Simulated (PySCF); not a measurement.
Isomers of C6H8N2OSi, one GFN2-xTB conformer each. Single-point energies are computed at PBE0/pcSseg-1 (PySCF, gas phase, no added dispersion term), electronic only.

```
                   SMILES  GFN2-xTB relative energy (kJ/mol)
  C=CC/C(C#N)=N/[SiH2]C=O                              200.6
   C#CC[Si@@](C)(C#N)NC=O                              186.0
C=C[Si@H](C=O)/N=C(/C)C#N                              235.3
 N#C[C@H](C[SiH3])c1ncco1                                0.0
C=C[C@@H](CC#N)O[SiH2]C#N                               79.4
       N#CCCc1cnoc1[SiH3]                               93.9
```

Conformers: `[CH2:1]=[CH:2][CH2:3]/[C:4]([C:5]#[N:6])=[N:7]/[SiH2:8][CH:9]=[O:10]` with C1–C2–C3–C4 -116°, C2–C3–C4–C5 -59°, C4–N7–Si8–C9 -124°, N7–Si8–C9–O10 154°; `[CH:1]#[C:2][CH2:3][Si@@:4]([CH3:5])([C:6]#[N:7])[NH:8][CH:9]=[O:10]` with C2–C3–Si4–C5 -178°, C3–Si4–N8–C9 64°, Si4–N8–C9–O10 2°; `[CH2:1]=[CH:2][Si@H:3]([CH:4]=[O:5])/[N:6]=[C:7](/[CH3:8])[C:9]#[N:10]` with C1–C2–Si3–C4 -98°, C2–Si3–C4–O5 102°, C2–Si3–N6–C7 -127°; `[N:1]#[C:2][C@H:3]([CH2:4][SiH3:5])[c:6]1[n:7][cH:8][cH:9][o:10]1` with C2–C3–C4–Si5 -178°, C2–C3–C6–N7 -113°; `[CH2:1]=[CH:2][C@@H:3]([CH2:4][C:5]#[N:6])[O:7][SiH2:8][C:9]#[N:10]` with C1–C2–C3–C4 124°, C2–C3–C4–C5 -172°, C2–C3–O7–Si8 102°, C3–O7–Si8–C9 -57°; `[N:1]#[C:2][CH2:3][CH2:4][c:5]1[cH:6][n:7][o:8][c:9]1[SiH3:10]` with C2–C3–C4–C5 62°, C3–C4–C5–C6 86°.

What does PBE0/pcSseg-1 give for the same structures?

| SMILES | PBE0/pcSseg-1 E (Eh) | PBE0/pcSseg-1 (kJ/mol) | GFN2-xTB (kJ/mol) | point group |
| --- | --- | --- | --- | --- |
| C#CC[Si@@](C)(C#N)NC=O | -706.99745 | 0.0 | 186.0 | C1 |
| C=C[C@@H](CC#N)O[SiH2]C#N | -706.97842 | 49.9 | 79.4 | C1 |
| N#C[C@H](C[SiH3])c1ncco1 | -706.96754 | 78.5 | 0.0 | C1 |
| C=C[Si@H](C=O)/N=C(/C)C#N | -706.94021 | 150.3 | 235.3 | C1 |
| N#CCCc1cnoc1[SiH3] | -706.93609 | 161.1 | 93.9 | C1 |
| C=CC/C(C#N)=N/[SiH2]C=O | -706.92510 | 190.0 | 200.6 | C1 |

GFN2-xTB puts N#C[C@H](C[SiH3])c1ncco1 lowest instead; measured from each level's own lowest isomer, the values differ by up to 186.0 kJ/mol (C#CC[Si@@](C)(C#N)NC=O: 186.0 against 0.0). As drawn, the lowest has a C≡C bond, an N–H bond and a C(=O)–N unit, which the highest lacks; the highest has a C=N bond and a C=C bond outside aromatic rings, which the lowest lacks.

Which frontier levels, dipoles and rotational constants go with these structures?

| SMILES | HOMO (eV, PBE0/pcSseg-1) | LUMO (eV) | dipole (D) | A, B, C (MHz) |
| --- | --- | --- | --- | --- |
| C#CC[Si@@](C)(C#N)NC=O | -7.75 | -0.57 | 1.82 | 1214, 1045, 754.9 |
| C=C[C@@H](CC#N)O[SiH2]C#N | -8.47 | -1.10 | 2.92 | 1549, 774.8, 565.6 |
| N#C[C@H](C[SiH3])c1ncco1 | -7.60 | -0.72 | 3.80 | 1272, 1108, 694.9 |
| C=C[Si@H](C=O)/N=C(/C)C#N | -6.84 | -2.48 | 3.99 | 1495, 642.9, 579.9 |
| N#CCCc1cnoc1[SiH3] | -7.68 | -0.88 | 4.81 | 1424, 1086, 737.9 |
| C=CC/C(C#N)=N/[SiH2]C=O | -7.09 | -2.58 | 3.89 | 2093, 524.3, 460.8 |

As an exercise, what shares would exp(−E/RT) give at 2000 K from these electronic energies alone (no entropy, no degeneracies)?

RT = 16.629 kJ/mol: C#CC[Si@@](C)(C#N)NC=O 94.5 %, C=C[C@@H](CC#N)O[SiH2]C#N 4.7 %, N#C[C@H](C[SiH3])c1ncco1 0.8 %, C=C[Si@H](C=O)/N=C(/C)C#N under 0.1 %, N#CCCc1cnoc1[SiH3] under 0.1 %, C=CC/C(C#N)=N/[SiH2]C=O under 0.1 %.

Run times: 6 timed runs behind this (PBE0/pcSseg-1 NMR shielding; inputs of 18 atoms) took 23 s to 1.8 min of wall time each (median 78 s), on one thread of various AMD EPYC, Arm Neoverse and Intel Xeon processors. The hosts were shared with other jobs.
